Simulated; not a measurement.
Isolated molecules relaxed with PBE0-D4/def2-TZVP; ΔE leaves out vibrations. CBS: MP2 limit from def2 TZ/QZ plus the TZ coupled-cluster correction, frozen cores. This one scheme is used for every species. DFT in def2-TZVPP. B3LYP here is the variant with VWN-RPA as its local correlation; programs differ in this. For Ga outer-core shells are correlated without core-valence functions, which leaves a few kJ/mol of doubt a bond. Scalar relativity is left out up to krypton. Each species was taken in one conformer, which may not be the lowest.

`BOC[SiH3]` + `[OH][GaH2]` → `[OH][GaH][CH2][SiH3]` + `BO`  (formal exchange of groups at a C–O bond)

```tsv
level	ΔE (kJ/mol)	difference from CCSD(T)/CBS
PBE-D4	-105.4	12.8
r2SCAN-D4	-109.4	8.8
PBE0-D4	-110.1	8.1
B3LYP-D4	-101.9	16.3
ωB97X-V	-103.1	15.1
ωB97M-V	-107.5	10.7
B2PLYP	-106.2	12.0
PBE	-103.1	15.1
r2SCAN	-108.9	9.3
PBE0	-108.0	10.2
B3LYP	-98.1	20.1
HF/def2-TZVPP	-96.9	21.3
MP2/def2-TZVPP	-123.3	-5.1
SCS-MP2/def2-TZVPP	-113.8	4.4
CCSD/def2-TZVPP	-112.0	6.2
CCSD(T)/def2-TZVPP	-113.3	4.9
HF/def2-QZVPP	-95.5	22.7
MP2/def2-QZVPP	-125.6	-7.4
SCS-MP2/def2-QZVPP	-115.9	2.3
HF/CBS(def2)	-95.3	22.9
MP2/CBS(def2)	-128.2	-10.0
CCSD/CBS(def2)	-116.9	1.3
CCSD(T)/CBS	-118.2	0
```

Largest T1 diagnostic among the species: 0.015.

From PBE to PBE0 (25 % exact exchange), in def2-TZVPP and without D4, ΔE moves by −4.9 kJ/mol. In def2-TZVPP, CCSD(T) changes the Hartree–Fock value by −16.4 kJ/mol (the triples alone add −1.3 kJ/mol) and MP2 changes it by −26.4 kJ/mol.

CCSD(T)/CBS has its own doubt, a few kJ/mol and more with outer-core shells, so smaller differences from it don't rank the levels.

Wall times of runs on species here (5 to 11 atoms): PBE-D4/def2-TZVPP single point (4 runs), 0.75 to 3.5 s each on 2 to 4 threads; B97M-V/def2-TZVPP single point (3 runs), 2.5 to 13 s each on 2 threads; CCSD(T)/def2-QZVPP single point (2 runs), 4.3 to 37 s each on 2 threads, plus one NVIDIA H100 GPU for one of the runs; CCSD(T)/def2-TZVPP single point (4 runs), 2.5 s to 7.7 min each on 2 to 4 threads. The processor was Arm Neoverse V1 (where recorded). Some hosts and some GPUs were shared, and the program was a development build.
